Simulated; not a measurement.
One elementary step

Start structure (CH11NSi2, singlet), relaxed at PBE0-D4/def2-TZVP:

```
15
angstrom
Si -1.6622 -0.1868 -1.0277
Si -0.0738 -1.8491 -0.6264
H -1.1883 0.7688 -2.0651
H -2.9434 -0.7680 -1.5285
H -1.9863 0.5651 0.2143
H 1.8836 0.6468 -0.1957
N 0.9545 0.9422 0.0766
C 0.8809 1.1729 1.5106
H 0.3386 -1.8717 0.8025
H -0.6135 -3.2052 -0.9425
H 1.1305 -1.6556 -1.4786
H 0.7535 1.7908 -0.4373
H 1.5706 1.9392 1.8862
H -0.1355 1.4711 1.7751
H 1.0908 0.2395 2.0364
```

The step: Si₂H₆ ([SiH3][SiH3]) + CH₅N ([CH3][NH2]) → CH₇NSi ([CH3][NH][SiH3]) + SiH₄; bonds formed: Si1–N7, Si2–H6; bonds broken: Si1–Si2, H6–N7. Computed with an electronic-structure code (basis: def2-TZVPP and def2-QZVPP); correlated methods freeze the cores. Extrapolation: Hartree–Fock as exp(−7.88 √X), correlation as X^−2.97. Energies below are by CCSD(T) at an estimated basis limit (MP2 extrapolated from triple and quadruple zeta, plus CCSD(T) − MP2 in triple zeta).

Q: What are the electronic barrier and the energy of the step, from the start structure to the end structure? (An estimate is asked for; the value comes from the calculation.)

A: The calculation gives: Barrier 163.7 kJ/mol; step energy -35.6 kJ/mol (downhill); reverse barrier, their difference, 199.3 kJ/mol. Barrier and step energy count from the start structure, the reverse barrier from the end structure.

The saddle point: One imaginary mode of 322i cm⁻¹.
```csv
pair,start (Å),saddle (Å),end (Å)
Si1–N7,3.06,1.85,1.72
Si2–H6,3.20,2.19,1.48
Si1–Si2,2.33,3.09,3.92
H6–N7,1.01,1.10,2.98
```

Zero-point energy (harmonic, PBE0-D4): ZPE is 302.6 kJ/mol at the start and 294.8 kJ/mol at the saddle, so the barrier goes from 163.7 to 155.8 kJ/mol.

T1 diagnostic: at most 0.013.

Labels in which every atom is bracketed show which atoms are joined, not bond orders.

For scale, one of the runs: CCSD(T)/def2-TZVPP, 300 basis functions, launched by `dft run in.yaml --threads 8 --pin off --events-out ev --progress --plain --max-ram 19148MiB`. The run took 2.4 min on 8 CPU threads of an Arm Neoverse V1 (shared host), with 9.8 GiB of host memory at its peak.
